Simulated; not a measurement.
The numbers below are computed, except where a source is named.
Ti3+, 19 electrons, occupied as [Ar] 3d1.

Level of theory: scalar-relativistic Kohn-Sham, XLYP, spin-polarised, spherical densities, finite nucleus; open shells are filled with parallel spins first; Fermi nuclear charge, rms radius 3.5921 fm (a radial shooting solver on a logarithmic mesh with Libxc functionals).

Energy parts (eV):
part                      energy
total                 -23191.349
kinetic                23389.316
electron-nucleus      -54494.037
Hartree                 9044.156
exchange-correlation   -1130.784

Orbitals (lengths in bohr, moments of r in powers of bohr; r(90%) holds 90 % of the orbital's charge):
orbital  occ.  eigenvalue (eV)      <r^4>  r(90%)
1s down     1        -4905.476  0.0001091   0.124
1s up       1        -4905.470  0.0001091   0.124
2s up       1        -571.2740    0.02752   0.505
2s down     1        -570.9244    0.02745   0.505
2p up       3        -478.6709    0.02219   0.477
2p down     3        -478.3993    0.02212   0.477
3s up       1         -95.3970      2.047    1.48
3s down     1         -94.2744      2.060    1.48
3p up       3         -71.3237      2.905    1.62
3p down     3         -70.2271      2.945    1.62
3d up       1         -35.1820      8.308    2.10
3d down     0         -34.1930      8.816    2.13

The highest occupied level is 3d up at -35.182 eV. The density falls to 0.001 e/bohr^3 at r = 2.79 bohr. The electron density at the nucleus is 8548 e/bohr^3 (large components only).

Timing: the calculation behind this took 0.19 s on one thread (processor not recorded).
